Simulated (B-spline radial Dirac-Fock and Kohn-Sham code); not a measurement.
# Run log: Rn

ΔSCF core binding energies without Breit or QED terms, calculated with a B-spline atomic structure program.

Input (task.json):

```json
{"items": [{"Z": 86, "q": 0, "cfg": [[1, 0, 2], [2, 0, 2], [2, 1, 6], [3, 0, 2], [3, 1, 6], [3, 2, 10], [4, 0, 2], [4, 1, 6], [4, 2, 10], [4, 3, 14], [5, 0, 2], [5, 1, 6], [5, 2, 10], [6, 0, 2], [6, 1, 6]], "A": 222, "rrms": 5.6915, "do": "settings", "holes": ["K", "L3", "M5"],
  "settings": [{"rel": "dirac", "method": "hf", "nuc": "fermi", "radius_factor": 1.0, "rmax": 45.0, "h": 0.3, "order": 8, "points": 10, "c_factor": 2.0, "maxit": 60, "damp": 0.5, "ndamp": 3, "tol": 1e-08}]}]}
```

Command: `python xray2_run.py task.json out`

Ground-state iterations:

```
iter   energy (Ha)        error
   1   -22232.28683278  3.80e+00
   2   -22233.15279897  2.01e-01
   3   -22233.45971857  3.45e-02
   4   -22233.46816356  1.18e-02
   5   -22233.46923008  2.68e-03
   6   -22233.46933102  1.02e-03
   7   -22233.46934730  2.41e-04
   8   -22233.46934900  1.68e-05
   9   -22233.46934902  3.57e-06
  10   -22233.46934902  9.95e-07
  11   -22233.46934902  1.74e-07
```

The ground state converged in 11 iterations, with total energy -22233.46935 Ha, virial ratio 1.96662 and highest orbital energy -11.39 eV. ΔSCF binding energies: K (1s) 90143.7 eV, L3 (2p3/2) 14581.2 eV, M5 (3d5/2) 2959.6 eV.
